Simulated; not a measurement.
Reactions of CH6B2O2 (`BOC(B)O`).

Computed with an electronic-structure code on PBE0-D4/def2-TZVP structures; ΔE is electronic, products minus reactants. CBS: MP2 limit from def2 TZ/QZ plus the TZ coupled-cluster correction, frozen cores. This one scheme is used for every species. DFT in def2-TZVPP. For Ga, Se outer-core shells are correlated without core-valence functions, which leaves a few kJ/mol of doubt a bond. Scalar relativity is left out up to krypton. One conformer a species, not always the lowest. Close contacts that the SMILES don't draw, and that count in the energies: B···O 1.72 Å in `BOC(B)O`; O···B 1.66 Å in `BC(O)O`; O···B 1.65 Å in `BC(O)OC`; H···Al 1.92 Å in `B[S][Al]([F])[F]`.

| reaction | CCSD(T)/CBS(def2) (kcal/mol) |
| --- | --- |
| `BOC(B)O` + `CNBN` → `BNBNC` + `BC(O)O` | -0.2 |
| `BOC(B)O` + `C[CH2][AlH][CH3]` → `[BH2][Al]([CH3])[CH2]C` + `BOCO` | 0.8 |
| `BOC(B)O` + `CCC(O)=S` → `BCC(O)=S` + `BC(O)OC` | 37.1 |
| `BOC(B)O` + `[OH][GaH][F]` → `[BH2][Ga]([OH])[F]` + `BC(O)O` | 28.5 |
| `BOC(B)O` + `BNCC` → `BN(B)CC` + `BC(O)O` | ? |
| `BOC(B)O` + `CN[SiH2]N` → `BN[SiH2]NC` + `BC(O)O` | ? |
| `BOC(B)O` + `[F][Al]([F])[SH]` → `B[S][Al]([F])[F]` + `BOCO` | ? |
| `BOC(B)O` + `CC(O)[SeH]` → `B[Se]C(C)O` + `BOCO` | -33.9 |
| `BOC(B)O` + `C[SiH3]` → `BC(O)[SiH2]C` + `BO` | -19.1 |
| `BOC(B)O` + `C=CCN[SiH3]` → `BN([SiH3])CC=C` + `BOCO` | -42.1 |

Fill in the missing values. (Estimate.)

The program gave: `BOC(B)O` + `BNCC` → `BN(B)CC` + `BC(O)O`: +4.9 kcal/mol; `BOC(B)O` + `CN[SiH2]N` → `BN[SiH2]NC` + `BC(O)O`: -4.9 kcal/mol; `BOC(B)O` + `[F][Al]([F])[SH]` → `B[S][Al]([F])[F]` + `BOCO`: -30.1 kcal/mol.

Largest T1 diagnostic: 0.016, for `BCC(O)=S`.

Wall times of runs on species here (5 to 16 atoms): PBE0-D4/def2-TZVPP single point (25 runs), 0.65 to 8.5 s each; PBE0-D4/def2-TZVP relaxation (25 runs), 2.9 s to 4 min each; CCSD(T)/def2-TZVPP single point (25 runs), 2.5 s to 16 min each; PBE0-D4/def2-TZVP vibrational analysis (18 runs), 13 s to 4.2 min each. They ran on 2 to 4 threads of various AMD EPYC, Arm Neoverse and Intel Xeon processors (where recorded). Some hosts were shared, so the times are rough. The program was a development build.
